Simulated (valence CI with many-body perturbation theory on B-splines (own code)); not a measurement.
Rg79+: electric-dipole lines

Level of theory: configuration interaction combined with many-body perturbation theory (CI+MBPT): four valence electrons over a frozen Dirac-Fock core [Ar] 3d10, a basis of 11 s, 11 p, 9 d, 7 f, 5 g, 2 h, 1 i functions for each j, with the one-electron correlation potential Σ1, the two-electron term Σ2, the three-electron term Σ3, Breit, model QED; selected CI, second order for the rest (own B-spline code, finite nucleus).

The last digits are not significant, and no measured levels were compared; by estimate large intervals hold to a few tenths of a per cent, small ones and those within an open d or f shell to about a per cent. The start configuration was taken from a lighter ion of the sequence.

Lines 201 to 250 of 261 in falling wavelength, among levels below 2576.8 eV, chosen from the strongest by gf and those to the six lowest levels. Wavelengths and rates use the calculated energies. Electric multipoles are in the length gauge, E1 and E2 with the static RPA response of the core. Weak lines are less certain than strong ones. Lines between different terms over intervals too small for the method are left out, as are lines whose strength nearly cancels. The highest levels of a list are the least certain.

Levels are named by their leading jj configuration (3d3/2^4 stands for four electrons in 3d with j = 3/2), which in mixed levels can hold well under half, so a name can repeat and another be missing. Letters in brackets count levels of one name in rising energy.

```csv
λ vac (nm),Upper,Lower,A (s⁻¹),S (a.u.) with core polarisation,S without
1.018,(4s 4p1/2 4p3/2 4d3/2) J=1 [d],(4s 4p1/2^2 4p3/2) J=1,5.10e+13,7.97e-02,8.34e-02
1.018,(4s^2 4p3/2 4d3/2) J=2,(4s^2 4p1/2 4p3/2) J=1,1.90e+13,4.95e-02,5.18e-02
1.018,(4s 4p1/2 4p3/2 4d3/2) J=1 [c],(4s 4p1/2^2 4p3/2) J=2,1.89e+13,2.96e-02,3.10e-02
1.018,(4s 4p1/2 4p3/2 4d3/2) J=3 [c],(4s 4p1/2^2 4p3/2) J=2,1.91e+13,6.95e-02,7.28e-02
1.017,(4s 4p1/2 4p3/2 4d3/2) J=2 [d],(4s 4p1/2^2 4p3/2) J=1,2.99e+13,7.75e-02,8.12e-02
1.015,(4s^2 4p3/2 4d3/2) J=0,(4s^2 4p1/2 4p3/2) J=1,3.80e+13,1.96e-02,2.05e-02
1.015,(4s^2 4p3/2 4d3/2) J=1,(4s^2 4p1/2 4p3/2) J=1,3.51e+13,5.44e-02,5.70e-02
1.015,(4s 4p1/2 4p3/2 4d3/2) J=0 [b],(4s 4p1/2^2 4p3/2) J=1,3.96e+13,2.04e-02,2.14e-02
1.014,(4s^2 4p1/2 4d3/2) J=1,(4s^2 4p1/2^2) J=0,5.34e+13,8.23e-02,8.61e-02
1.004,(4s^2 4d3/2^2) J=2,(4s^2 4p1/2 4d3/2) J=2,3.55e+13,8.87e-02,9.29e-02
0.9986,(4s 4p1/2 4p3/2 4d3/2) J=1 [d],(4s 4p1/2^2 4p3/2) J=2,3.22e+11,4.75e-04,4.97e-04
0.9970,(4s 4p1/2 4p3/2 4d3/2) J=2 [d],(4s 4p1/2^2 4p3/2) J=2,2.17e+12,5.31e-03,5.55e-03
0.9761,(4s 4p1/2 4p3/2 4d5/2) J=2 [a],(4s^2 4p1/2 4d3/2) J=2,3.69e+10,8.48e-05,8.86e-05
0.9688,(4s 4p1/2 4p3/2 4d5/2) J=3 [a],(4s^2 4p1/2 4d3/2) J=2,3.32e+08,1.04e-06,1.09e-06
0.9632,(4s 4p1/2 4p3/2 4d5/2) J=3 [b],(4s^2 4p1/2 4d3/2) J=2,1.46e+09,4.51e-06,4.70e-06
0.9616,(4s 4p1/2 4p3/2 4d5/2) J=1 [a],(4s^2 4p1/2 4d3/2) J=2,8.19e+10,1.08e-04,1.12e-04
0.9584,(4s 4p1/2 4p3/2 4d5/2) J=2 [b],(4s^2 4p1/2 4d3/2) J=2,3.96e+11,8.61e-04,9.00e-04
0.9582,(4s^2 4d3/2^2) J=2,(4s 4p1/2^2 4p3/2) J=1,1.95e+10,4.24e-05,4.45e-05
0.9546,(4s 4p1/2 4p3/2 4d5/2) J=3 [c],(4s^2 4p1/2 4d3/2) J=2,2.62e+09,7.87e-06,8.22e-06
0.9506,(4s 4p1/2 4p3/2 4d5/2) J=1 [b],(4s^2 4p1/2 4d3/2) J=2,3.81e+09,4.85e-06,4.96e-06
0.9459,(4s^2 4d3/2^2) J=0,(4s 4p1/2^2 4p3/2) J=1,2.68e+09,1.12e-06,1.16e-06
0.9427,(4s 4p1/2 4p3/2 4d5/2) J=1 [c],(4s^2 4p1/2 4d3/2) J=2,1.83e+10,2.27e-05,2.35e-05
0.9411,(4s 4p1/2 4p3/2 4d5/2) J=2 [c],(4s^2 4p1/2 4d3/2) J=2,5.53e+09,1.14e-05,1.19e-05
0.9407,(4s^2 4d3/2^2) J=2,(4s 4p1/2^2 4p3/2) J=2,2.45e+09,5.04e-06,5.25e-06
0.9398,(4s 4p1/2 4p3/2 4d5/2) J=3 [d],(4s^2 4p1/2 4d3/2) J=2,6.26e+09,1.80e-05,1.88e-05
0.9378,(4s 4p1/2 4p3/2 4d5/2) J=2 [d],(4s^2 4p1/2 4d3/2) J=2,1.14e+09,2.31e-06,2.42e-06
0.9328,(4s 4p1/2 4p3/2 4d5/2) J=2 [a],(4s 4p1/2^2 4p3/2) J=1,2.09e+10,4.19e-05,4.36e-05
0.9194,(4s 4p1/2 4p3/2 4d5/2) J=1 [a],(4s 4p1/2^2 4p3/2) J=1,4.05e+11,4.66e-04,4.88e-04
0.9165,(4s 4p1/2 4p3/2 4d5/2) J=2 [b],(4s 4p1/2^2 4p3/2) J=1,2.80e+11,5.31e-04,5.55e-04
0.9162,(4s 4p1/2 4p3/2 4d5/2) J=2 [a],(4s 4p1/2^2 4p3/2) J=2,1.57e+11,2.98e-04,3.11e-04
0.9097,(4s 4p1/2 4p3/2 4d5/2) J=3 [a],(4s 4p1/2^2 4p3/2) J=2,2.66e+11,6.93e-04,7.25e-04
0.9094,(4s 4p1/2 4p3/2 4d5/2) J=1 [b],(4s 4p1/2^2 4p3/2) J=1,8.99e+10,1.00e-04,1.05e-04
0.9075,(4s^2 4p3/2 4d5/2) J=2,(4s^2 4p1/2 4p3/2) J=2,5.36e+10,9.88e-05,1.03e-04
0.9048,(4s 4p1/2 4p3/2 4d5/2) J=3 [b],(4s 4p1/2^2 4p3/2) J=2,9.30e+10,2.38e-04,2.49e-04
0.9033,(4s 4p1/2 4p3/2 4d5/2) J=1 [a],(4s 4p1/2^2 4p3/2) J=2,9.14e+09,9.97e-06,1.05e-05
0.9031,(4s^2 4p3/2 4d5/2) J=2,(4s^2 4p1/2 4p3/2) J=1,1.22e+10,2.22e-05,2.32e-05
0.9022,(4s 4p1/2 4p3/2 4d5/2) J=1 [c],(4s 4p1/2^2 4p3/2) J=1,9.91e+09,1.08e-05,1.14e-05
0.9020,(4s 4p1/2 4p3/2 4d5/2) J=0,(4s 4p1/2^2 4p3/2) J=1,1.53e+12,5.54e-04,5.79e-04
0.9007,(4s 4p1/2 4p3/2 4d5/2) J=2 [c],(4s 4p1/2^2 4p3/2) J=1,5.11e+09,9.21e-06,9.62e-06
0.9005,(4s 4p1/2 4p3/2 4d5/2) J=2 [b],(4s 4p1/2^2 4p3/2) J=2,2.32e+11,4.18e-04,4.36e-04
0.8977,(4s 4p1/2 4p3/2 4d5/2) J=2 [d],(4s 4p1/2^2 4p3/2) J=1,1.86e+11,3.31e-04,3.46e-04
0.8972,(4s 4p1/2 4p3/2 4d5/2) J=3 [c],(4s 4p1/2^2 4p3/2) J=2,3.26e+11,8.14e-04,8.51e-04
0.8961,(4s^2 4d3/2 4d5/2) J=3,(4s^2 4p1/2 4d3/2) J=2,2.80e+09,6.95e-06,7.27e-06
0.8953,(4s^2 4p3/2 4d5/2) J=3,(4s^2 4p1/2 4p3/2) J=2,8.46e+09,2.10e-05,2.21e-05
0.8937,(4s 4p1/2 4p3/2 4d5/2) J=1 [b],(4s 4p1/2^2 4p3/2) J=2,1.76e+11,1.86e-04,1.94e-04
0.8910,(4s^2 4p3/2 4d5/2) J=1,(4s^2 4p1/2 4p3/2) J=2,1.35e+11,1.41e-04,1.47e-04
0.8867,(4s 4p1/2 4p3/2 4d5/2) J=1 [c],(4s 4p1/2^2 4p3/2) J=2,2.11e+10,2.18e-05,2.24e-05
0.8867,(4s^2 4p3/2 4d5/2) J=1,(4s^2 4p1/2 4p3/2) J=1,2.21e+10,2.28e-05,2.39e-05
0.8852,(4s 4p1/2 4p3/2 4d5/2) J=2 [c],(4s 4p1/2^2 4p3/2) J=2,1.41e+10,2.41e-05,2.51e-05
0.8841,(4s 4p1/2 4p3/2 4d5/2) J=3 [d],(4s 4p1/2^2 4p3/2) J=2,6.75e+10,1.61e-04,1.69e-04
```

The calculation behind this took 3.5 min (wall time) on one thread of Arm Neoverse V1. The host was shared, so the time is rough.
